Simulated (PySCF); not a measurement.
C4H6AlCl.
Cartesian coordinates in Å at the PBE0-D3(BJ)/def2-SVP level; atoms count from 1:
```xyz
12
C4H6AlCl angstrom
C      3.0258   -0.3016    0.1844
C      1.6293    0.0812    0.2689
C      0.4518    0.4081    0.3389
Al    -1.3862    0.8553    0.4370
C     -2.7950   -0.4744    0.4755
Cl    -1.8876    2.9064    0.4929
H      3.3237   -0.4629   -0.8637
H      3.2157   -1.2363    0.7346
H      3.6780    0.4806    0.6033
H     -2.8509   -0.9974   -0.4944
H     -3.7848   -0.0423    0.6847
H     -2.5813   -1.2445    1.2352
```

Computed, not measured: PBE0-D3(BJ)/def2-SVP geometry optimisation, gas phase in PySCF 2.14.0.

Masses are those of the commonest isotopes; rigid-rotor values at the optimised geometry. 

(1) Give the principal moments of inertia and the rotational constants in MHz.

(2) What kind of rotor is it?

(3) Is it planar, by Δ = Ic − Ia − Ib?

(4) Which types of transition are allowed, and where do some lines up to J = 4 fall?

## Answers

(1) Ia = 144.56, Ib = 500.06, Ic = 638.28 u·Å²; 505379 MHz·u·Å²/I gives A = 3496, B = 1011, C = 791.8 MHz.

(2) An asymmetric top. Ray's parameter κ = (2B − A − C)/(A − C) = -0.838; −1 is the prolate and +1 the oblate limit.

(3) Not planar: Δ = Ic − Ia − Ib = -6.34 u·Å². For a rigid frame Δ = −2 Σ m c², so Σ m c² = 3.17 u·Å² lies off the ab plane, practically all of it from hydrogen. The atom farthest from that plane is 1.03 Å away.

(4) The dipole components are |μa| = 2.45 D, |μb| = 1.38 D, |μc| = 0.03 D. The squared components, which scale the intensities, stand as 1.00 : 0.32 : 0.00 (a : b : c). Some of the stronger lines:

```csv
type,branch,"J(Ka,Kc)",MHz,lower level (cm⁻¹)
a,R,"3(1,3) ← 2(1,2)",5071,0.256
a,R,"3(2,1) ← 2(2,0)",5462,0.527
a,R,"4(0,4) ← 3(0,3)",7075,0.358
a,R,"4(3,2) ← 3(3,1)",7236,1.140
b,Q,"4(3,1) ← 4(2,2)",12819,0.954
b,Q,"4(3,2) ← 4(2,3)",13019,0.947
b,R,"3(3,1) ← 2(2,0)",18376,0.527
b,R,"4(3,2) ← 3(2,1)",20150,0.709
b,R,"4(3,1) ← 3(2,2)",20222,0.707
b,R,"4(4,0) ← 3(3,1)",25376,1.140
```

Whether it is a minimum is left open (no frequencies). These are rigid-rotor constants of the computed structure; measured ground-state constants (B0) also hold zero-point vibration. A rigid rotor knows nothing of internal rotation, which can split or shift real lines. Quadrupole hyperfine structure (27Al, 35Cl) is left out.

On an Arm Neoverse V2 with one thread, shared host, this took 26 s wall and 0.51 GiB of memory at its peak. This is the geometry optimisation.
